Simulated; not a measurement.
The same molecule with X = O, S, Se. PBE0-D4/def2-TZVP geometries, multiplicity 1. Each molecule was computed in one conformer, which needn't be the lowest.

Scalar relativity is left out up to krypton.

| X | molecule | mean X–C bond length / Å | mean X–H bond length / Å | HOMO energy (B3LYP/def2-TZVPP) / eV | HOMO–LUMO gap (B3LYP/def2-TZVPP) / eV | LUMO energy (ωB97M-V/def2-TZVPP) / eV |
| --- | --- | --- | --- | --- | --- | --- |
| O | `C=C(O)[SiH3]` | 1.368 | 0.960 | -6.70 | 6.48 | 1.67 |
| S | `C=C([SiH3])S` | 1.752 | 1.346 | -6.46 | 5.73 | 1.53 |

(1) Give the row for X = Se, `C=C([SiH3])[SeH]`. (An estimate is asked.)

Answers

(1) Computed: 
```tsv
X	molecule	mean X–C bond length / Å	mean X–H bond length / Å	HOMO energy (B3LYP/def2-TZVPP) / eV	HOMO–LUMO gap (B3LYP/def2-TZVPP) / eV	LUMO energy (ωB97M-V/def2-TZVPP) / eV
Se	`C=C([SiH3])[SeH]`	1.908	1.469	-6.34	5.48	1.39
```

From O to Se the mean X–C bond length rises at each step, by 0.540 Å in all; the mean X–H bond length rises at each step, by 0.509 Å in all; the HOMO energy (B3LYP/def2-TZVPP) rises at each step, by 0.36 eV in all; the HOMO–LUMO gap (B3LYP/def2-TZVPP) falls at each step, by 1.00 eV in all; the LUMO energy (ωB97M-V/def2-TZVPP) falls at each step, by 0.28 eV in all. Bonds lengthen as the atom grows down the group.

B3LYP here is the variant with VWN-RPA as its local correlation; programs differ in this.

Spin–orbit coupling is left out; it splits and shifts lone-pair levels of the heavy atoms by tenths of an eV.

Positive LUMOs are unbound, so they and the gaps depend on the basis.

Wall times of runs on species here (10 atoms): PBE0-D4/def2-TZVPP single point (3 runs), 2.8 to 6 s each on 2 to 4 threads; B97M-V/def2-TZVPP single point (2 runs), 9 to 14 s each on 2 threads; PBE0-D4/def2-TZVP relaxation (3 runs), 29 to 52 s each on 2 to 4 threads; PBE0-D4/def2-TZVP vibrational analysis (2 runs), 2.1 to 2.9 min each on 2 threads. They ran on Arm Neoverse V1 or Arm Neoverse V2. The hosts were shared with other jobs. The program was a development build.
